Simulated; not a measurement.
The numbers below are computed, except where a source is named.
Tb, configuration [Xe] 4f9 6s2.

Code: a radial shooting solver on a logarithmic mesh with Libxc functionals. Model: Dirac Kohn-Sham, LDA (Slater exchange, Perdew-Wang correlation), spin-unpolarised, spherical densities, point nucleus; open shells are shared between the two j in proportion to 2j + 1.

Energy parts (hartree):
total: -11711.1307
kinetic: 12806.7759
electron-nucleus: -28839.1660
Hartree: 4570.6798
exchange-correlation: -249.4203

Orbitals (lengths in bohr, moments of r in powers of bohr):
orbital     occ.  eigenvalue (hartree)      <r^2>  small-component weight
1s1/2          2             -1902.056  0.0006323                5.87e-02
2s1/2          2             -315.1775   0.009840                1.30e-02
2p1/2          2             -299.6129   0.007129                1.31e-02
2p3/2          4             -272.2072   0.008359                1.21e-02
3s1/2          2             -69.88360    0.06552                4.13e-03
3p1/2          2             -63.10410    0.06089                4.08e-03
3p3/2          4             -57.44891    0.06792                3.80e-03
3d3/2          4             -45.73259    0.05399                3.69e-03
3d5/2          6             -44.49759    0.05595                3.61e-03
4s1/2          2             -13.82042     0.3316                1.32e-03
4p1/2          2             -11.16556     0.3482                1.24e-03
4p3/2          4              -9.89975     0.3874                1.14e-03
4d3/2          4              -5.52148     0.4436                9.72e-04
4d5/2          6              -5.29288     0.4593                9.45e-04
5s1/2          2              -1.74731      1.985                2.72e-04
5p1/2          2              -1.03190      2.572                2.12e-04
5p3/2          4              -0.86935      2.960                1.85e-04
6s1/2          2              -0.14158      19.22                2.72e-05
4f5/2    3.85714              -0.13518      1.125                5.37e-04
4f7/2    5.14286              -0.10626      1.200                5.23e-04
5d3/2          0              -0.05823      13.69                4.94e-05
5d5/2          0              -0.05113      15.10                4.49e-05
6p1/2          0              -0.05079      36.00                1.39e-05
6p3/2          0              -0.04252      41.17                1.22e-05

The highest occupied level is 4f7/2 at -2.892 eV. The density falls to 0.001 e/bohr^3 at r = 5.16 bohr. Summed over all electrons, <r^2> = 78.49 bohr^2, which gives a Langevin (diamagnetic) susceptibility term of -62.2 x 10^-6 cm^3/mol. For comparison, the ionisation energy in NIST's Atomic Spectra Database is 5.864 eV (measured). In exact Kohn-Sham theory the highest level is minus the ionisation energy, but local and semilocal functionals leave it too shallow, through self-interaction and a potential that decays too fast; potentials with the right tail come closer.

Beside tabulated values, note that spin-unpolarised runs miss the spin-polarisation part of the exchange energy of open shells.

Time and hardware: the run behind this took 0.2 s on one thread (processor not recorded).
